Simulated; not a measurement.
Reaction (cleavage of the B–B bond): `BB(C)O` + `C=C(O)[SiH3]` → `BOC(=C)[SiH3]` + `CBO`

Program: an electronic-structure code. Geometries: PBE0-D4/def2-TZVP. ΔE: electronic, gas phase. CCSD(T)/CBS is the MP2 limit (def2-TZVPP, def2-QZVPP) plus CCSD(T) − MP2 in def2-TZVPP, frozen cores. Functionals use def2-TZVPP. One conformer a species, not always the lowest.

CCSD(T)/CBS gives -1.81 eV.

Problem. Another level gave -1.76 eV. Which?
A. PBE0/def2-TZVPP
B. MP2/def2-TZVPP
C. CCSD(T)/def2-TZVPP
D. r2SCAN-D4/def2-TZVPP

Solution. D. r2SCAN-D4 -1.76, CCSD(T)/def2-TZVPP -1.84, PBE0 -1.71, MP2/def2-TZVPP -1.89 eV.

Largest T1 diagnostic among the species: 0.014.

CCSD(T)/CBS has its own doubt, a few kJ/mol and more with outer-core shells, so smaller differences from it don't rank the levels.

Wall-clock times of runs on species here: PBE0-D4/def2-TZVP vibrational analysis (3 runs), 39 s to 2.1 min each. They ran on 2 threads of Arm Neoverse V1 or Arm Neoverse V2 (where recorded). Some shared hosts; development build.
